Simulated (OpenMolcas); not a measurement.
## Yb V: CASPT2 settings compared

| Property | Result |
| --- | --- |
| Program | OpenMolcas 26.06 |
| Basis | ANO-R3 [9s8p5d5f3g2h] |
| Scalar Hamiltonian | X2C, finite nucleus |
| Active space | 12 electrons in 7 orbitals (4f) |
| State averaging | 2S+1 = 3 even, 21 roots (18 in the spin-orbit step); 2S+1 = 1 even, 28 roots (9 in the spin-orbit step) |
| Spin-orbit coupling | state interaction with AMFI integrals over the reference wave functions, term energies averaged over their components |

Methods on the same reference wave functions:
A. CASSCF
B. SS-CASPT2, IPEA 0.3 Eh, sigma1 regulariser 0.05 Eh (closed shells correlated: 5s 5p)
C. SS-CASPT2, IPEA 0.35 Eh, real shift 0.15 Eh (closed shells correlated: none)
D. XMS-CASPT2, IPEA 0.75 Eh, real shift 0.5 Eh (closed shells correlated: 5s 5p)

Energies in cm⁻¹ above 4f¹² ³H₆, the measured ground level; measured values from the list in Tchang-Brillet, Wyart, Meftah and Ait Mammar, Atoms 6, 52 (2018).

| Level | A | B | C | D | Measured |
| --- | --- | --- | --- | --- | --- |
| 4f¹² ³H₆ | 0.0 | 0.0 | 0.0 | 0.0 | 0.0 |
| 4f¹² ³F₄ [55 %] | 6966 | 5740 | 6120 | 6090 |  |
| 4f¹² ³H₅ | 9367 | 9370 | 9370 | 9370 | 9580 |
| 4f¹² ³H₄ [57 %] | 14872 | 14260 | 14430 | 14410 | 14405 |
| 4f¹² ³F₃ | 17966 | 15990 | 16650 | 16560 | 16372 |
| 4f¹² ³F₂ | 22649 | 20670 | 21330 | 21240 | 16877 |

Deviations, from unrounded energies. A percentage is the sum of absolute deviations over the sum of measured energies, with the sign that they share, or ± where signs differ.

| Against measurement | Levels | A | B | C | D |
| --- | --- | --- | --- | --- | --- |
| mean absolute deviation (cm-1) | 4 | 2000 | 1100 | 1200 | 1200 |
| fine structure of the ground term (%) | 2 | ±2.8 | -1.5 | ±1.0 | ±0.9 |
| other terms of the ground configuration (%) | 2 | +22.2 | ±12.6 | +14.2 | +13.7 |

B, D lie about equally close to measurement and A furthest from it. The largest miss of B in the table is 4f¹² ³F₂, by +3800 cm-1. The ranking rests on the paired levels alone, and a cruder setting can come out closer through cancelling errors.

Among B to D the level of the table that moves most is 4f¹² ³F₃, by 660 cm-1 (lowest in B, highest in C).

The mean deviations of B to D differ by less than CASPT2's widest spread within a term (890 cm-1), so their order carries little weight.

The lowest spin-free term lies below A's lowest term by 1.098 hartree in B, 0.552 hartree in C, 1.091 hartree in D.

The pairing of one computed level and its measured partner. Energies are in cm⁻¹, with the miss, computed minus measured, in parentheses; the term weight is the lowest over the columns.

| Level | Measured | A | B | C | D | Term weight % | Paired by | Pair |
| --- | --- | --- | --- | --- | --- | --- | --- | --- |
| 4f¹² ³F₂ | 16877 | 22649 (+5772) | 20670 (+3793) | 21330 (+4453) | 21240 (+4363) | 100 | name (listed term from a fit) | firm |

"Name" means that the configuration has one term of that name, and list and calculation one level of it with that J. This measured value was read from a digital text, not a scan. The spin-orbit step lacks a higher ¹D term of 4f¹², which would mix with 4f¹² ³F₂ and lower it. The pairing is firm, so the calculation misses by this amount.

CASPT2 breaks the degeneracy within a term, and the mean is taken; among the terms shown or strongly mixed into the levels shown the widest spread is 890 cm-1 (4f¹² ³F, D). Some high roots are left out of the spin-orbit mixing, which shifts the levels that they would mix with. Without dynamic correlation the higher terms of the ground configuration tend to stand too high (concerns A). Some firmly paired levels miss their measured energy by over 15 % even with CASPT2 (concerns B, C, D). Computed and measured levels are paired by configuration, term and J, however far they differ. A level stays unpaired where the measured list used here lacks it, where its name finds no single partner or where under 55 % of it is one term. A level without a partner can miss by more than the paired ones, and the real levels can be mixed otherwise than the computed ones. Levels of configurations outside the active space are missing. Levels that lie high or do not pair safely by name in every column are left out.

The term weight is that of the spin-free term in the level, not the purity of its configuration. A share in square brackets marks a mixed level and gives the weight of the term that names it, the lowest over the columns.

Timing: 4 timed runs behind this took 20 to 32 s of wall time each, on one thread of AMD EPYC 9R45 (Zen 5). Launch command: `OMP_NUM_THREADS=1 MOLCAS_MEM=2252 MOLCAS_PROJECT=a pymolcas a.inp > a.log`. The hosts were shared with other jobs, which can slow a run.
